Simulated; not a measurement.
The numbers below are computed, except where a source is named.
The magnesium ion Mg+, 11 electrons, occupied as [Ne] 3p1 (not the ground configuration).

Level of theory: scalar-relativistic Kohn-Sham, PBEsol, spin-polarised, spherical densities, finite nucleus; open shells are filled with parallel spins first; Fermi nuclear charge, rms radius 3.057 fm (a radial shooting solver on a logarithmic mesh with Libxc functionals).

Energy parts (Ry):
part                      energy
total                 -398.80397
kinetic                399.19845
electron-nucleus      -949.49269
Hartree                182.82220
exchange-correlation   -31.33193

Orbitals (lengths in bohr, moments of r in powers of bohr; r(90%) holds 90 % of the orbital's charge):
orbital  occ.  eigenvalue (Ry)  r(90%)
1s up       1        -93.16624   0.234
1s down     1        -93.16259   0.234
2s up       1         -6.64521    1.11
2s down     1         -6.63910    1.11
2p up       3         -4.21502    1.17
2p down     3         -4.20717    1.17
3p up       1         -0.60047    5.14

The highest occupied level is 3p up at -8.170 eV. The spin density at the nucleus is -0.03628 e/bohr^3 (1s -0.02803, 2s -0.00825). The density falls to 0.001 e/bohr^3 at r = 4.15 bohr. The electron density at the nucleus is 1155 e/bohr^3 (large components only). Summed over all electrons, <r^2> = 18.22 bohr^2, which gives a Langevin (diamagnetic) susceptibility term of -14.4 x 10^-6 cm^3/mol. Spin moment in Bohr magnetons: 1.

The calculation behind this took 0.14 s (wall time) on one thread (processor not recorded).
